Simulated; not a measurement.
A set of 12 reactions (group exchange), with CCSD(T)/CBS values in kJ/mol:

```
                                                                                            reaction     ΔE
                                         `[F][AlH][CH2][SiH3]` + `CF` → `F[CH2][AlH][F]` + `C[SiH3]`   42.7
                       `C[C](=N)[SnH3]` + `[CH3][AlH][SiH2]S` → `[CH3][AlH][SiH2][SnH3]` + `CC(=N)S`   11.7
                                               `C[Se][GaH2]` + `FC(F)F` → `C[Se]C(F)(F)F` + `[GaH3]`  174.4
                                                          `FB(Cl)Cl` + `C=CC` → `C=C(C)B(F)Cl` + HCl   49.8
                                                         `BOC(C)=O` + `C#CNC` → `CBOC(C)=O` + `C#CN`  -83.4
                                `C#C[SiH2][GeH3]` + `CC[SiH3]` → `C[CH]([SiH3])[GeH3]` + `C#C[SiH3]`   25.6
                                                         `CC[SiH2]CS` + `C=O` → `O=C[SiH2]CS` + `CC`    6.6
`C[O][In]([O][SiH3])[N](C)C` + `C#[C][AlH][CH3]` → `C#[C][AlH][CH2]C` + `C[N](C)[In]([OH])[O][SiH3]`  -45.8
                     `F[SiH]([SiH3])[CH2][AlH2]` + `N#CC=O` → `O=C[SiH](F)[SiH3]` + `N#C[CH2][AlH2]`   20.5
                           `C[NH][GeH2][CH3]` + `[CH3][Mg][NH2]` → `C[CH2][Mg][NH2]` + `C[NH][GeH3]`   59.2
                               `[SiH3]B(Cl)[SeH]` + `CC(F)(F)Cl` → `CC(F)(F)[SeH]` + `[SiH3]B(Cl)Cl`   -5.4
                                           `OCc1ccccc1` + `Cc1ccccc1` → `c1ccc(CCc2ccccc2)cc1` + H₂O  -60.4
```

Calculated with an electronic-structure code (gas phase, PBE0-D4/def2-TZVP geometries, no zero-point term in ΔE). CBS: MP2 limit from def2 TZ/QZ plus the TZ coupled-cluster correction, frozen cores. This one scheme is used for every species. DFT in def2-TZVPP. B3LYP here is the variant with VWN-RPA as its local correlation; programs differ in this. Elements past krypton have def2 core potentials. For Ga, Ge, In, Mg, Se, Sn outer-core shells are correlated without core-valence functions, which leaves a few kJ/mol of doubt a bond. Scalar relativity is left out up to krypton. One conformer a species, not always the lowest.

Q: Give the mean, mean absolute and largest difference (level minus CCSD(T)/CBS, kJ/mol) for: r2SCAN-D4, PBE0-D4, B3LYP-D4, PBE, r2SCAN, PBE0, MP2/def2-TZVPP, SCS-MP2/def2-TZVPP, CCSD/def2-TZVPP, CCSD(T)/def2-TZVPP, HF/def2-QZVPP, SCS-MP2/def2-QZVPP, HF/CBS(def2), CCSD/CBS(def2). (An estimate is asked.)

A: The calculation gave: 
| level | mean | mean absolute | largest |
| --- | --- | --- | --- |
| r2SCAN-D4 | 0.4 | 5.8 | 13.9 |
| PBE0-D4 | 0.5 | 4.7 | 13.0 |
| B3LYP-D4 | -0.2 | 5.9 | 12.1 |
| PBE | 0.8 | 9.4 | 29.3 |
| r2SCAN | 1.0 | 6.7 | 21.2 |
| PBE0 | 1.5 | 7.2 | 25.3 |
| MP2/def2-TZVPP | 0.2 | 3.5 | -11.2 |
| SCS-MP2/def2-TZVPP | 0.6 | 2.2 | 5.6 |
| CCSD/def2-TZVPP | 0.9 | 2.1 | 8.7 |
| CCSD(T)/def2-TZVPP | 0.7 | 1.2 | 3.9 |
| HF/def2-QZVPP | 3.2 | 11.1 | 37.4 |
| SCS-MP2/def2-QZVPP | 0.1 | 2.2 | 4.6 |
| HF/CBS(def2) | 3.1 | 11.1 | 37.2 |
| CCSD/CBS(def2) | 0.3 | 1.6 | 4.9 |

The largest T1 diagnostic in the set is 0.016, for `N#CC=O` (customary mark 0.02).

CCSD(T)/CBS is a level of theory with its own doubt, and the functionals carry their triple-zeta basis error, so these figures describe this set and don't rank the functionals.

Wall-clock times of runs on species here (2 to 28 atoms): PBE0-D4/def2-TZVPP single point (48 runs), 0.2 to 7.5 s each on 2 to 10 threads, plus one NVIDIA H100 GPU for 7 of the runs; B3LYP-D4/def2-TZVPP single point (48 runs), 0.25 to 9 s each on 2 to 10 threads, plus one NVIDIA H100 GPU for 7 of the runs; MP2/def2-QZVPP single point (37 runs), 4.2 to 40 s each on 2 to 10 threads, plus one NVIDIA H100 GPU for 7 of the runs; PBE0-D4/def2-TZVP relaxation (48 runs), 0.65 to 85 s each on 2 to 10 threads, plus one NVIDIA H100 GPU for 7 of the runs; CCSD(T)/def2-TZVPP single point (48 runs), 0.25 s to 5.6 min each on 2 to 10 threads, plus one NVIDIA H100 GPU for 8 of the runs; PBE0-D4/def2-TZVP vibrational analysis (35 runs), 0.8 s to 9 min each on 2 to 4 threads, plus one NVIDIA H100 GPU for 2 of the runs. They ran on various AMD EPYC, Arm Neoverse and Intel Xeon processors (where recorded). Some hosts and some GPUs were shared, so the times are rough. The program was a development build.
